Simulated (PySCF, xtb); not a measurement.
Al(H)2(OH)(PH3) (AlH₆OP), SMILES P.[OH][AlH2] (of its parts, which are bonded in the computed structure), neutral, multiplicity 1.

GFN2-xTB in xtb at its own geometry gives an orbital gap of 4.05 eV and a dipole moment of 3.20 D.

The structure is a stationary point at PBE0-D3(BJ)/def2-SVP.

Question: What does PySCF with HF/def2-TZVPD give? (The exact figures need the calculation; the answer reports its results.)

Answer: gap 12.35 eV (levels -10.84 and 1.51 eV), dipole 4.17 D.
